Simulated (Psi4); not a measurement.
H$_{4}$BCl$_{2}$NO (SMILES N.OB(Cl)Cl), singlet, geometry from GFN2-xTB; PBE0/cc-pV(Q+d)Z (Psi4 1.11).

Input for Psi4:
```
memory 2 GB

molecule {
0 1
  B    -0.19039323    0.18207451   -0.24447450
  Cl    1.57400283    0.61455212    0.15441698
  Cl   -0.98447393   -0.70633231    1.18906071
  O    -0.94411014    1.17009011   -0.84218848
  H    -1.08236116    1.97071296   -0.34041743
  N    -0.05046047   -0.99794878   -1.38516481
  H    -0.95505504   -1.10014642   -1.84385865
  H     0.21476112   -1.87308579   -0.93483763
  H     0.65873414   -0.72266965   -2.06397302
}

set basis cc-pv(q+d)z

energy('pbe0')
print_variables()
```

What the program printed (banner, timings and long lists left out):

```
   => Loading Basis Set <=

    Name: CC-PV(Q+D)Z
    Role: ORBITAL
    Keyword: BASIS

         ---------------------------------------------------------
                                   SCF
               by Justin Turney, Rob Parrish, Andy Simmonett
                          and Daniel G. A. Smith
                              RKS Reference
         ---------------------------------------------------------

  ==> Geometry <==

    Molecular point group: c1
    Full point group: C1

    Geometry (in Angstrom), charge = 0, multiplicity = 1:

       Center              X                  Y                   Z               Mass
    ------------   -----------------  -----------------  -----------------  -----------------
         B           -0.203773906017     0.166440695268    -0.298376358935    11.009305360000
         CL           1.560622153983     0.598918305268     0.100515121065    34.968852682000
         CL          -0.997854606017    -0.721966124732     1.135158851065    34.968852682000
         O           -0.957490816017     1.154456295268    -0.896090338935    15.994914619570
         H           -1.095741836017     1.955079145268    -0.394319288935     1.007825032230
         N           -0.063841146017    -1.013582594732    -1.439066668935    14.003074004430
         H           -0.968435716017    -1.115780234732    -1.897760508935     1.007825032230
         H            0.201380443983    -1.888719604732    -0.988739488935     1.007825032230
         H            0.645353463983    -0.738303464732    -2.117874878935     1.007825032230

  Running in c1 symmetry.

  Rotational constants: A =      0.11526  B =      0.07653  C =      0.06581 [cm^-1]
  Rotational constants: A =   3455.48045  B =   2294.45159  C =   1972.86699 [MHz]
  Nuclear repulsion =  285.584353564473872

  Charge       = 0
  Multiplicity = 1
  Electrons    = 58
  Nalpha       = 29
  Nbeta        = 29

  ==> Algorithm <==

  SCF Algorithm Type is DF.
  DIIS enabled.
  MOM disabled.
  Fractional occupation disabled.
  Guess Type is SAD.
  Energy threshold   = 1.00e-06
  Density threshold  = 1.00e-06
  Integral threshold = 1.00e-12

  ==> Primary Basis <==

  Basis Set: CC-PV(Q+D)Z
    Blend: CC-PV(Q+D)Z
    Number of shells: 121
    Number of basis functions: 413
    Number of Cartesian functions: 510
    Spherical Harmonics?: true
    Max angular momentum: 4

  ==> DFT Potential <==

   => LibXC <=

    Version 7.1.2
    S. Lehtola, C. Steigemann, M. J. T. Oliveira, and M. A. L. Marques,  SoftwareX 7, 1–5 (2018) (10.1016/j.softx.2017.11.002)

   => Composite Functional: PBE0 <=

    PBE0 Hyb-GGA Exchange-Correlation Functional

    C. Adamo and V. Barone,  J. Chem. Phys. 110, 6158 (1999) (10.1063/1.478522)
    M. Ernzerhof and G. E. Scuseria,  J. Chem. Phys. 110, 5029 (1999) (10.1063/1.478401)

    Deriv               =              1
    GGA                 =           TRUE
    Meta                =          FALSE

    Exchange Hybrid     =           TRUE
    MP2 Hybrid          =          FALSE

   => Exchange Functionals <=

    0.7500   Perdew, Burke & Ernzerhof

   => Exact (HF) Exchange <=

    0.2500               HF

   => Correlation Functionals <=

    1.0000   Perdew, Burke & Ernzerhof

   => LibXC Density Thresholds  <==

    XC_HYB_GGA_XC_PBEH:  1.00E-15

   => Molecular Quadrature <=

    Radial Scheme          =       TREUTLER
    Pruning Scheme         =           NONE
    Nuclear Scheme         =       TREUTLER

    Blocking Scheme        =         OCTREE
    BS radius alpha        =              1
    Pruning alpha          =              1
    Radial Points          =             75
    Spherical Points       =            302
    Total Points           =         192953
    Total Blocks           =           1507
    Max Points             =            256
    Max Functions          =            398
    Weights Tolerance      =       1.00E-15

   => Loading Basis Set <=

    Name: (CC-PV(Q+D)Z AUX)
    Role: JKFIT
    Keyword: DF_BASIS_SCF

  ==> Integral Setup <==

  SCF_SUBTYPE=INCORE selected. In-core MEM_DF algorithm will be used.
  Using in-core AOs.

  ==> MemDFJK: Density-Fitted J/K Matrices <==

    J tasked:                   Yes
    K tasked:                   Yes
    wK tasked:                   No
    Algorithm:                 Core
    Schwarz Cutoff:           1E-12
    Mask sparsity (%):       4.7664
    Fitting Condition:        1E-10

   => Auxiliary Basis Set <=

  Basis Set: (CC-PV(Q+D)Z AUX)
    Blend: CC-PVQZ-JKFIT
    Number of shells: 216
    Number of basis functions: 818
    Number of Cartesian functions: 1072
    Spherical Harmonics?: true
    Max angular momentum: 5

  Minimum eigenvalue in the overlap matrix is 1.1125811462E-04.
  Reciprocal condition number of the overlap matrix is 1.2238352941E-05.
    Using symmetric orthogonalization.

  ==> Pre-Iterations <==

  SCF Guess: Superposition of Atomic Densities via on-the-fly atomic UHF (no occupation information).

   -------------------------
    Irrep   Nso     Nmo
   -------------------------
     A        413     413
   -------------------------
    Total     413     413
   -------------------------

  ==> Iterations <==

                           Total Energy        Delta E     RMS |[F,P]|

   @DF-RKS iter SAD: -1076.96604349920972   -1.07697e+03   0.00000e+00
   @DF-RKS iter   1: -1077.08442538584495   -1.18382e-01   2.38613e-03 DIIS/ADIIS
   @DF-RKS iter   2: -1076.71237869330366    3.72047e-01   3.27429e-03 DIIS/ADIIS
   @DF-RKS iter   3: -1077.43347130407392   -7.21093e-01   4.13487e-04 DIIS/ADIIS
   @DF-RKS iter   4: -1077.44381671169094   -1.03454e-02   1.32370e-04 DIIS/ADIIS
   @DF-RKS iter   5: -1077.44484275797709   -1.02605e-03   4.00209e-05 DIIS
   @DF-RKS iter   6: -1077.44494710370691   -1.04346e-04   6.35870e-06 DIIS
   @DF-RKS iter   7: -1077.44494928589984   -2.18219e-06   2.42045e-06 DIIS
   @DF-RKS iter   8: -1077.44494971584709   -4.29947e-07   6.09831e-07 DIIS
  Energy and wave function converged.

  ==> Post-Iterations <==

   Electrons on quadrature grid:
      Ntotal   =   57.9999890790 ; deviation = -1.092e-05

    Orbital Energies [Eh]
    ---------------------

    Doubly Occupied:

[...]
    Virtual:

[...]
    Final Occupation by Irrep:
              A
    DOCC [    29 ]
    NA   [    29 ]
    NB   [    29 ]

  @DF-RKS Final Energy: -1077.44494971584709

   => Energetics <=

    Nuclear Repulsion Energy =            285.5843535644738722
    One-Electron Energy =               -2054.6227223370901811
    Two-Electron Energy =                 749.9495233894729154
    DFT Exchange-Correlation Energy =     -58.3561043327037652
    Empirical Dispersion Energy =           0.0000000000000000
    VV10 Nonlocal Energy =                  0.0000000000000000
    Total Energy =                      -1077.4449497158470876

Computation Completed

Properties will be evaluated at   0.000000,   0.000000,   0.000000 [a0]

Properties computed using the SCF density matrix

 Multipole Moments:

 ------------------------------------------------------------------------------------
     Multipole            Electronic (a.u.)      Nuclear  (a.u.)        Total (a.u.)
 ------------------------------------------------------------------------------------

 L = 1.  Multiply by 2.5417464519 to convert [e a0] to [Debye]
 Dipole X            :          1.2522051           -1.4665775           -0.2143725
 Dipole Y            :          0.8744261           -1.7135307           -0.8391046
 Dipole Z            :          4.1961843           -5.9078656           -1.7116813
 Magnitude           :                                                    1.9183079

 ------------------------------------------------------------------------------------

  Variable Map:
  ----------------------------------------------------------------------------
[...]
  Array Variable Map:
  ----------------------------------------------------------------------------
[...]
[...]
```
